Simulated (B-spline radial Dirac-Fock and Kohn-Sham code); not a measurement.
# Ts: non-radiative channels of the L2 vacancy

System: the Ts atom in the configuration [Rn] 5f14 6d10 7s2 7p5 (predicted ground configuration).

Input file task.json (cfg lists n, l and occupation; rrms is the nuclear radius in fm):

```json
{"items": [{
  "Z": 117,
  "q": 0,
  "cfg": [[1, 0, 2], [2, 0, 2], [2, 1, 6], [3, 0, 2], [3, 1, 6], [3, 2, 10], [4, 0, 2], [4, 1, 6], [4, 2, 10], [4, 3, 14], [5, 0, 2], [5, 1, 6], [5, 2, 10], [5, 3, 14], [6, 0, 2], [6, 1, 6], [6, 2, 10], [7, 0, 2], [7, 1, 5]],
  "A": 294,
  "rrms": 6.1289,
  "do": ["binding", "quiet", "decay"],
  "holes": ["K", "L1", "L2", "L3", "M1", "M2", "M3", "M4", "M5", "N1", "N2", "N3", "N4", "N5", "N6", "N7"]
}]}
```

Command: `python xray_run.py task.json out`

Method: one-electron (LDA, Dirac) transition rates at Dirac-Fock energies. Computed with a radial B-spline solver. Kinetic energies are configuration averages from the vacuum level; the two-hole energies are estimated from single-hole states.

| transition | kinetic energy (eV) | width (meV) | share (%) |
| --- | --- | --- | --- |
| L2-L3M1 | 1314.5 | 103 | 1.4 |
| L2-L3M2 | 1827.7 | 1760 | 24.3 |
| L2-L3M3 | 5277.0 | 116 | 1.6 |
| L2-L3M4 | 6092.7 | 954 | 13.1 |
| L2-L3M5 | 6655.2 | 186 | 2.6 |
| L2-L3N2 | 10348.8 | 317 | 4.4 |
| L2-L3N4 | 11772.2 | 225 | 3.1 |
| L2-M1M2 | 19759.4 | 269 | 3.7 |
| L2-M2M2 | 20261.1 | 268 | 3.7 |
| L2-M2M3 | 23692.1 | 427 | 5.9 |
| L2-M2M4 | 24539.0 | 155 | 2.1 |
| L2-M2M5 | 25067.3 | 166 | 2.3 |
| L2-M3M4 | 27936.5 | 140 | 1.9 |
| L2-M2N2 | 28747.8 | 127 | 1.8 |
| L2-M4M5 | 29310.6 | 283 | 3.9 |
| L2-M2N3 | 29744.9 | 123 | 1.7 |

Coster-Kronig rates are the weakest part of this model and often come out 1.5 to 2.5 times too large. The listed channels hold 77 % of the non-radiative rate. Summed by principal shells, of 7.27 eV in all: LLM 43.0 %, LMM 25.5 %, LMN 12.6 %, LLN 9.1 %, LMO 3.5 %, LLO 2.4 %.
